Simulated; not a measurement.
Harmonic frequencies (cm⁻¹) at PBE0-D4/def2-TZVP from the program: 99, 207, 328, 548, 710, 813, 940, 1034, 1053, 1095, 1116, 1317, 1448, 1663, 2657, 3139, 3162, 3228.

Each molecule was computed in one conformer, which needn't be the lowest.

Which molecule is it?
A. `BrB1CC1`
B. `C=CBBr`
C. `BrC1BC1`
D. `BC(=C)Br`

B.

Wall-clock times of runs on species here: PBE0-D4/def2-TZVP vibrational analysis (4 runs), 2.2 to 2.5 min each. They ran on 2 threads of various Arm Neoverse and Intel Xeon processors. Shared hosts; development build.
